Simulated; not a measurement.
Results at the PBE0-D4/def2-TZVP geometry: LUMO energy (B3LYP/def2-TZVPP) -1.76 eV; HOMO–LUMO gap (B3LYP/def2-TZVPP) 5.01 eV; LUMO energy (ωB97M-V/def2-TZVPP) 0.38 eV.

Each molecule was computed in one conformer, which needn't be the lowest.

Which molecule gave them?
A. `CS[SiH](O)S`
B. `F[C]1(S)[O][GeH2]1`
C. `[F][GeH]1[O]C[S]1`
D. `C#[C][AlH][NH2]`

B. The others give `[F][GeH]1[O]C[S]1`: -1.17, 6.19, 1.13; `CS[SiH](O)S`: -0.14, 6.82, 1.87; `C#[C][AlH][NH2]`: -1.13, 6.18, 0.82.

B3LYP here is the variant with VWN-RPA as its local correlation; programs differ in this.

Wall time of a run on species here: PBE0-D4/def2-TZVP vibrational analysis, 94 s. It ran on 2 threads of Arm Neoverse V1. Shared host; development build.
